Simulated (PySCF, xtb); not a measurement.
C4H9O, SMILES CCCC[O], multiplicity 2. The values are those of a single conformer.

Harmonic wavenumbers (cm⁻¹) from GFN2-xTB in xtb at its own minimum, in rising order: 87, 97, 231, 233, 335, 479, 539, 789, 891, 906, 979, 1025, 1081, 1093, 1124, 1184, 1220, 1258, 1267, 1286, 1329, 1346, 1413, 1467, 1489, 1498, 1503, 2535, 2635, 2965, 2977, 2993, 2995, 3029, 3037, 3040.

Q: What does PBE-D3(BJ)/def2-SVP run with PySCF give at its own minimum? (An estimate is asked for; the answer gives what the named calculation found.)

A: 98, 134, 229, 250, 339, 423, 533, 737, 834, 846, 935, 975, 1046, 1082, 1096, 1139, 1206, 1233, 1246, 1271, 1307, 1342, 1352, 1403, 1418, 1420, 1432, 2722, 2776, 2953, 2960, 2964, 3000, 3017, 3048, 3058. Paired by order, the mean absolute difference is 39 cm⁻¹ and the zero-point energies are 74.8 and 74.1 kcal/mol.
